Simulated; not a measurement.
Input:

Input:
```yaml
crystal:
  periodic: [false, false, false]
  atoms:
    - {symbol: K, position_ang: [-0.00000000, -0.00000000, -2.37561158]}
    - {symbol: Au, position_ang: [0.00000000, 0.00000000, 0.57134962]}
basis:
  gaussian:
    orbitals: def2-TZVPD
hamiltonian:
  xc: {name: wB97X-V}
total_charge: -1
magnetization: {spin_polarized: true, initial_magnetization: 1}
```

Problem. Which total energy does the run end on?

Solution. -735.59211 Eh (wB97X-V/def2-TZVPD). The basis has 79 functions.

This state (charge -1, doublet) is run at the relaxed geometry of the species with charge 0 and multiplicity 1.
